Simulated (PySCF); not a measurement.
Isomers of C6H11NO, one GFN2-xTB conformer each. Single-point energies are computed at PBE0/pcSseg-1 (PySCF, gas phase, no added dispersion term), electronic only.

```tsv
SMILES	GFN2-xTB relative energy (kcal/mol)
C=CC(=O)NC(C)C	0.2
CC/C=C/C(=O)NC	0.0
CC(C)=CCNC=O	2.9
```

Conformers: `[CH2:1]=[CH:2][C:3](=[O:4])[NH:5][CH:6]([CH3:7])[CH3:8]` with C1–C2–C3–O4 0°, C2–C3–N5–C6 -179°, C3–N5–C6–C7 118°; `[CH3:1][CH2:2]/[CH:3]=[CH:4]/[C:5](=[O:6])[NH:7][CH3:8]` with C1–C2–C3–C4 117°, C3–C4–C5–O6 -2°, C4–C5–N7–C8 -179°; `[CH3:1][C:2]([CH3:3])=[CH:4][CH2:5][NH:6][CH:7]=[O:8]` with C2–C4–C5–N6 -112°, C4–C5–N6–C7 -116°, C5–N6–C7–O8 -3°.

Task: What does PBE0/pcSseg-1 give for the same structures?

Result: 
```tsv
SMILES	PBE0/pcSseg-1 E (Eh)	PBE0/pcSseg-1 (kcal/mol)	GFN2-xTB (kcal/mol)	point group
CC/C=C/C(=O)NC	-364.76847	0.0	0.0	C1
C=CC(=O)NC(C)C	-364.76728	0.7	0.2	Cs
CC(C)=CCNC=O	-364.76130	4.5	2.9	C1
```

Both levels put the same isomer lowest; measured from each level's own lowest isomer, the values differ by up to 1.6 kcal/mol (CC(C)=CCNC=O: 2.9 against 4.5). Neighbours under 2.5 kcal/mol apart (CC/C=C/C(=O)NC and C=CC(=O)NC(C)C) can change places with a better method, another conformer or zero-point energy.

Task: Which frontier levels, dipoles and rotational constants go with these structures?

Result: 
```csv
SMILES,"HOMO (eV, PBE0/pcSseg-1)",LUMO (eV),dipole (D),"A, B, C (MHz)"
CC/C=C/C(=O)NC,-7.19,-0.67,3.51,"6714, 785.0, 744.5"
C=CC(=O)NC(C)C,-7.29,-0.89,3.46,"4661, 1005, 1004"
CC(C)=CCNC=O,-6.96,0.28,4.45,"5394, 831.8, 780.6"
```

Timing: 3 timed runs behind this (PBE0/pcSseg-1 NMR shielding; inputs of 19 atoms) took 23 to 69 s of wall time each, on one thread of Arm Neoverse N1 or Arm Neoverse V2. The hosts were shared with other jobs, which can slow a run.
